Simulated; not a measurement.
Ionisation ladder of radium, from Ra66+ to Ra87+. Each ion is in the ground configuration listed by NIST, and IE = E(next ion) - E(this ion), with E = 0 for the bare nucleus. All-electron calculation, scalar-relativistic Kohn-Sham, exchange-only LDA, spin-polarised, spherical densities, point nucleus; open shells are filled with parallel spins first (spin-orbit coupling, left out, can overturn this in heavy ions). Program: a radial shooting solver on a logarithmic mesh with Libxc functionals.

[
 {"species": "Ra66+", "configuration": "[Ar] 3d4", "E (hartree)": "-20344.3346", "IE, Delta-SCF (eV)": "7645.5", "-e(HOMO) (eV)": "7565.5", "HOMO": "3d up", "IE, NIST (eV)": "7720", "kind": "theory", "error (eV)": "-74.5"},
 {"species": "Ra67+", "configuration": "[Ar] 3d3", "E (hartree)": "-20063.3686", "IE, Delta-SCF (eV)": "7814.2", "-e(HOMO) (eV)": "7733.8", "HOMO": "3d up", "IE, NIST (eV)": "7890", "kind": "theory", "error (eV)": "-75.8"},
 {"species": "Ra68+", "configuration": "[Ar] 3d2", "E (hartree)": "-19776.2032", "IE, Delta-SCF (eV)": "7983.6", "-e(HOMO) (eV)": "7902.9", "HOMO": "3d up", "IE, NIST (eV)": "8080", "kind": "theory", "error (eV)": "-96.4"},
 {"species": "Ra69+", "configuration": "[Ar] 3d1", "E (hartree)": "-19482.8118", "IE, Delta-SCF (eV)": "8153.5", "-e(HOMO) (eV)": "8072.6", "HOMO": "3d up", "IE, NIST (eV)": "8250", "kind": "theory", "error (eV)": "-96.5"},
 {"species": "Ra70+", "configuration": "[Ar]", "E (hartree)": "-19183.1771", "IE, Delta-SCF (eV)": "8955.6", "-e(HOMO) (eV)": "8886.3", "HOMO": "3p", "IE, NIST (eV)": "8730", "kind": "theory", "error (eV)": "+225.6"},
 {"species": "Ra71+", "configuration": "[Ne] 3s2 3p5", "E (hartree)": "-18854.0661", "IE, Delta-SCF (eV)": "9105.7", "-e(HOMO) (eV)": "9036.8", "HOMO": "3p down", "IE, NIST (eV)": "8880", "kind": "theory", "error (eV)": "+225.7"},
 {"species": "Ra72+", "configuration": "[Ne] 3s2 3p4", "E (hartree)": "-18519.4368", "IE, Delta-SCF (eV)": "9253.5", "-e(HOMO) (eV)": "9185.8", "HOMO": "3p down", "IE, NIST (eV)": "9040", "kind": "theory", "error (eV)": "+213.5"},
 {"species": "Ra73+", "configuration": "[Ne] 3s2 3p3", "E (hartree)": "-18179.3777", "IE, Delta-SCF (eV)": "9446.8", "-e(HOMO) (eV)": "9375.1", "HOMO": "3p up", "IE, NIST (eV)": "9200", "kind": "theory", "error (eV)": "+246.8"},
 {"species": "Ra74+", "configuration": "[Ne] 3s2 3p2", "E (hartree)": "-17832.2158", "IE, Delta-SCF (eV)": "9599.9", "-e(HOMO) (eV)": "9528.6", "HOMO": "3p up", "IE, NIST (eV)": "10190", "kind": "theory", "error (eV)": "-590.1"},
 {"species": "Ra75+", "configuration": "[Ne] 3s2 3p1", "E (hartree)": "-17479.4243", "IE, Delta-SCF (eV)": "9750.7", "-e(HOMO) (eV)": "9680.6", "HOMO": "3p up", "IE, NIST (eV)": "10360", "kind": "theory", "error (eV)": "-609.3"},
 {"species": "Ra76+", "configuration": "[Ne] 3s2", "E (hartree)": "-17121.0924", "IE, Delta-SCF (eV)": "10755.1", "-e(HOMO) (eV)": "10691.0", "HOMO": "3s", "IE, NIST (eV)": "10720", "kind": "theory", "error (eV)": "+35.1"},
 {"species": "Ra77+", "configuration": "[Ne] 3s1", "E (hartree)": "-16725.8515", "IE, Delta-SCF (eV)": "10923.5", "-e(HOMO) (eV)": "10858.5", "HOMO": "3s up", "IE, NIST (eV)": "10890", "kind": "theory", "error (eV)": "+33.5"},
 {"species": "Ra78+", "configuration": "[Ne]", "E (hartree)": "-16324.4202", "IE, Delta-SCF (eV)": "23751", "-e(HOMO) (eV)": "23560", "HOMO": "2p", "IE, NIST (eV)": "22900", "kind": "theory", "error (eV)": "+851.4"},
 {"species": "Ra79+", "configuration": "[He] 2s2 2p5", "E (hartree)": "-15451.5733", "IE, Delta-SCF (eV)": "24158", "-e(HOMO) (eV)": "23968", "HOMO": "2p down", "IE, NIST (eV)": "23300", "kind": "theory", "error (eV)": "+857.8"},
 {"species": "Ra80+", "configuration": "[He] 2s2 2p4", "E (hartree)": "-14563.7904", "IE, Delta-SCF (eV)": "24556", "-e(HOMO) (eV)": "24371", "HOMO": "2p down", "IE, NIST (eV)": "23750", "kind": "theory", "error (eV)": "+806.0"},
 {"species": "Ra81+", "configuration": "[He] 2s2 2p3", "E (hartree)": "-13661.3734", "IE, Delta-SCF (eV)": "25096", "-e(HOMO) (eV)": "24897", "HOMO": "2p up", "IE, NIST (eV)": "24160", "kind": "theory", "error (eV)": "+936.2"},
 {"species": "Ra82+", "configuration": "[He] 2s2 2p2", "E (hartree)": "-12739.1035", "IE, Delta-SCF (eV)": "25513", "-e(HOMO) (eV)": "25315", "HOMO": "2p up", "IE, NIST (eV)": "27830", "kind": "theory", "error (eV)": "-2316.9"},
 {"species": "Ra83+", "configuration": "[He] 2s2 2p1", "E (hartree)": "-11801.5127", "IE, Delta-SCF (eV)": "25922", "-e(HOMO) (eV)": "25728", "HOMO": "2p up", "IE, NIST (eV)": "28370", "kind": "theory", "error (eV)": "-2448.3"},
 {"species": "Ra84+", "configuration": "[He] 2s2", "E (hartree)": "-10848.9088", "IE, Delta-SCF (eV)": "29131", "-e(HOMO) (eV)": "28976", "HOMO": "2s", "IE, NIST (eV)": "29050", "kind": "theory", "error (eV)": "+81.0"},
 {"species": "Ra85+", "configuration": "[He] 2s1", "E (hartree)": "-9778.3630", "IE, Delta-SCF (eV)": "29556", "-e(HOMO) (eV)": "29397", "HOMO": "2s up", "IE, NIST (eV)": "29479.8", "kind": "theory", "error (eV)": "+76.6"},
 {"species": "Ra86+", "configuration": "[He]", "E (hartree)": "-8692.1847", "IE, Delta-SCF (eV)": "117361", "-e(HOMO) (eV)": "116725", "HOMO": "1s", "IE, NIST (eV)": "116853.5", "kind": "theory", "error (eV)": "+507.7"},
 {"species": "Ra87+", "configuration": "1s1", "E (hartree)": "-4379.2413", "IE, Delta-SCF (eV)": "119165", "-e(HOMO) (eV)": "118522", "HOMO": "1s up", "IE, NIST (eV)": "118930", "kind": "theory", "error (eV)": "+235.7"}
]

Reference values: NIST Atomic Spectra Database (exp. = measured, semi-emp. = semi-empirical, theory = theoretical value adopted there). Errors are taken from the NIST values before rounding. The ionisation energy per charge of the ion left behind rises most, in proportion, at Ra86+ ([He]), from 343.68 to 1349.0 eV. Open shells are spherical and high-spin; term and fine-structure splittings are not resolved. Spin-orbit splitting is averaged out at the scalar-relativistic level. Nuclear size, the Breit interaction and QED, all absent here, shift the 1s and 2s values of heavy ions.

Run times: 22 timed runs behind this took 0.03 to 0.16 s of wall time each (median 0.09 s), on one thread (processor not recorded).
